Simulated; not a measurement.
Two isomers of CH6O2Si2: A = `[SiH3]C1O[SiH2]O1`, B = `O[SiH]1C[SiH2]O1`.

Computed with an electronic-structure code on PBE0-D4/def2-TZVP structures; ΔE is electronic, products minus reactants. CCSD(T)/CBS adds triple-zeta CCSD(T) − MP2 to the extrapolated MP2 energy (def2 sets, frozen cores). DFT in def2-TZVPP. B3LYP here is the variant with VWN-RPA as its local correlation; programs differ in this. One conformer a species, not always the lowest.

**Question.** Which is lower in electronic energy at CCSD(T)/CBS, and by how much? (Estimate.)

**Answer.** Computed: B, by 318.3 kJ/mol.

**Question.** Give E(B) − E(A) in kJ/mol with CCSD(T)/def2-TZVPP, CCSD/def2-TZVPP, B3LYP, HF/def2-TZVPP, PBE-D4, B2PLYP, ωB97M-V. (An estimate is asked.)

**Answer.** The calculation gave: CCSD(T)/def2-TZVPP -309.7, CCSD/def2-TZVPP -310.5, B3LYP -302.5, HF/def2-TZVPP -301.5, PBE-D4 -300.3, B2PLYP -311.0, ωB97M-V -313.7. None reverses the order clearly.

Largest T1 diagnostic: 0.013.

In def2-TZVPP, CCSD(T) changes the Hartree–Fock value by −8.2 kJ/mol (the triples alone add +0.8 kJ/mol) and MP2 changes it by −24.2 kJ/mol. From PBE to PBE0 (25 % exact exchange), in def2-TZVPP and without D4, E(B) − E(A) moves by −10.0 kJ/mol.

Wall-clock times of runs on species here (11 atoms): PBE-D4/def2-TZVPP single point (2 runs), 2.1 s each; PBE0-D4/def2-TZVPP single point (2 runs), 2.5 s each; PBE0-D4/def2-TZVP relaxation (2 runs), 22 to 23 s each; CCSD(T)/def2-TZVPP single point (2 runs), 2 to 2.1 min each. They ran on 4 threads of Arm Neoverse V2. The hosts were shared with other jobs. The program was a development build.
